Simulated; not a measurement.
All-electron atom: the radium ion Ra4+ in [Hg] 6p4. Calculated with a radial shooting solver on a logarithmic mesh with Libxc functionals: scalar-relativistic Kohn-Sham, SCAN, spin-polarised, spherical densities, finite nucleus; open shells are filled with parallel spins first (spin-orbit coupling, left out, can overturn this in heavy ions); meta-GGA in the generalised Kohn-Sham scheme; Fermi nuclear charge, rms radius 5.7211 fm.

Unscreened Slater integrals over Kohn-Sham orbitals (cm^-1). They are taken over the spin-up orbitals.

integral    value
F0(6p,6p)  102310
F2(6p,6p)   56644
F0(6p,6s)  109850
G1(6p,6s)   70650
F0(6p,5d)  123480
F2(6p,5d)   42689
G1(6p,5d)   13967
G3(6p,5d)   13049
F0(6p,5p)  126640
F2(6p,5p)   35989
G0(6p,5p)  6379.0
G2(6p,5p)  8796.9
F0(6s,6s)  120460
F0(6s,5d)  141340
G2(6s,5d)   25979
F0(6s,5p)  145940
G1(6s,5p)   12518
F0(5d,5d)  198960
F2(5d,5d)  105360
F4(5d,5d)   71412
F0(5d,5p)  215820
F2(5d,5p)  112170
G1(5d,5p)  139090
G3(5d,5p)   87462
F0(5p,5p)  238960
F2(5p,5p)  129240

Derived for the open shells (J is the average intra-shell exchange parameter used in DFT+U). 6p: J = F2/5 = 11330 cm^-1.

Time and hardware: the calculation behind this took 0.34 s on one thread (processor not recorded).
